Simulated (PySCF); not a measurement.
Compound: C7H10FP.
Bonds: C1–C2 (double), C2–C3, C2–P4, P4–C5, C5–C6, C6–C7, C7–C8 (double), C8–F9, P4–C8. Hydrogens: H10, H11 on C1; H12, H13, H14 on C3; H15, H16 on C5; H17, H18 on C6; H19 on C7.

Probes without a nucleus sit at each ring's centroid and 1 Å off its mean plane on both sides; NICS is minus the shielding there, NICSzz its component along the normal. Level: GIAO PBE0/pcSseg-1 (PySCF, non-relativistic, gas phase) on the GFN2-xTB geometry, one conformer.

Ring bond lengths (Å), with Mayer bond orders in brackets: P4–C5 1.868 (0.98), C5–C6 1.533 (1.01), C6–C7 1.495 (1.03), C7–C8 1.325 (1.81), C8–P4 1.837 (0.93).

What do the NICS probes read (ppm)?

```json
{"ring": "P4–C5–C6–C7–C8", "type": "5-membered ring with P; formal bonds 1 double, 4 single", "NICS(0)": "-4.6", "NICS(1), two faces": "-4.1 / -2.8", "NICS(1)zz, two faces": "-2.9 / -0.1", "rms pucker (Å)": "0.12", "centre to ring atoms, mean (Å)": "1.35"}
```

What do they say, and how far can they be read as aromaticity?

- P4–C5–C6–C7–C8: mean NICS(1)zz -1.5 ppm, near zero. C5, C6 have four or more neighbours, so the value isn't read as a sign of a π ring current.

What field does 9.4 T along the ring normal induce along that normal at the first NICS(1) probe listed for ring P4–C5–C6–C7–C8, 1 Å off the ring?

NICSzz × B0 = -2.9 ppm × 9.4 T = -27 μT, against the applied field.

Give the inner angles of the rings and the Hirshfeld charges of the ring atoms.

- P4–C5–C6–C7–C8: P4 87.0° (+0.147 e), C5 108.6° (-0.106 e), C6 107.3° (-0.068 e), C7 114.5° (-0.069 e), C8 116.1° (+0.027 e); sum 533.6° against 540° for a flat convex ring.

Timing: the PBE0/pcSseg-1 NMR shielding run behind this (19 atoms in its input) needed 43 s of wall time on one thread of Arm Neoverse V2, with a peak memory of 1 GiB. The host was shared with other jobs.
